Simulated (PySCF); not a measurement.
A survey of 17O NMR shifts

[PySCF 2.14.0 with density-fitted response routines: NMR shieldings at PBE0/pcSseg-1/GIAO; structure optimised with GFN2-xTB; fast rotation and ring inversion assumed for equivalent nuclei; in vacuum; non-relativistic Hamiltonian; one computed conformer]

Shieldings were converted by a linear fit to measured shifts: 17O (scatter 10.7 ppm rms, 12.2 ppm with the 3 outliers that the fit left out vs liquid water, solution or neat liquid). Occasional misses reach two or three times the rms, and more in compound classes unlike the fitted ones.

Question: Give the 17O shifts of `O=C(O)[SiH2]O[SiH3]`, `COC(=O)P1CCC(=O)CC1`.

Answer: 
```json
{"compound": "[O:1]=[C:2]([OH:3])[SiH2:4][O:5][SiH3:6]", "environment": "O1: carbonyl oxygen", "δ (ppm)": "426.1"}
{"compound": "[O:1]=[C:2]([OH:3])[SiH2:4][O:5][SiH3:6]", "environment": "O3: acid hydroxyl oxygen", "δ (ppm)": "172.3"}
{"compound": "[O:1]=[C:2]([OH:3])[SiH2:4][O:5][SiH3:6]", "environment": "O5: oxygen bonded to 2 Si", "δ (ppm)": "-38.3"}
{"compound": "[CH3:1][O:2][C:3](=[O:4])[P:5]1[CH2:6][CH2:7][C:8](=[O:9])[CH2:10][CH2:11]1", "environment": "O9: ketone oxygen", "δ (ppm)": "585.1"}
{"compound": "[CH3:1][O:2][C:3](=[O:4])[P:5]1[CH2:6][CH2:7][C:8](=[O:9])[CH2:10][CH2:11]1", "environment": "O4: ester carbonyl oxygen", "δ (ppm)": "388.8"}
{"compound": "[CH3:1][O:2][C:3](=[O:4])[P:5]1[CH2:6][CH2:7][C:8](=[O:9])[CH2:10][CH2:11]1", "environment": "O2: ester alkoxy oxygen", "δ (ppm)": "139.6"}
```

Question: Order these by 17O shift, lowest first.
A. O=Cc1cccnc1
B. CN(C)P1CCOCC1
C. C#C/C(=C\C#N)OC

Answer: B (6.9 ppm, ether oxygen), C (73.3 ppm, ether oxygen), A (575.4 ppm, aldehyde oxygen).

In solution the two oxygens of a carboxylic acid give one averaged line by proton exchange, and hydrogen bonding shields acid and N–H amide carbonyl oxygens by tens of ppm; neither is in these numbers.

Timing: 5 timed runs behind this (PBE0/pcSseg-1 NMR shielding; inputs of 12 to 23 atoms) needed 17 s to 1.7 min of wall time each (median 28 s), on one thread of Arm Neoverse N1 or Arm Neoverse V2 (where recorded). Some hosts were shared with other jobs, which can slow a run.
